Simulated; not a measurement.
In(F)2(Cl)(SH2) (ClF2H2InS), SMILES S.[F][In]([F])[Cl] (of its parts, which are bonded in the computed structure), neutral, multiplicity 1.

Geometry: PBE-D3(BJ)/def2-SVP. The def2 effective core potentials stand for the cores of In; spin–orbit coupling is left out.

Two levels are set side by side: PBE/def2-SVPD and CAM-B3LYP/def2-SVPD. Energy differences of separate SCF runs at the same geometry; the states with an electron removed or added have multiplicity 2 and 2. Differences are taken from unrounded values.

```json
[
 {"quantity": "vertical ionisation energy (eV)", "PBE": "10.81"},
 {"quantity": "vertical electron affinity (eV)", "PBE": "1.18"},
 {"quantity": "vertical singlet–triplet gap (eV)", "PBE": "4.42"}
]
```

These are the PBE values. What does CAM-B3LYP give? (An estimate is asked for; the answer gives what the named calculation found.)


```csv
quantity,CAM-B3LYP,PBE minus CAM-B3LYP
vertical ionisation energy (eV),11.73,-0.91
vertical electron affinity (eV),1.13,0.05
vertical singlet–triplet gap (eV),5.28,-0.86
```
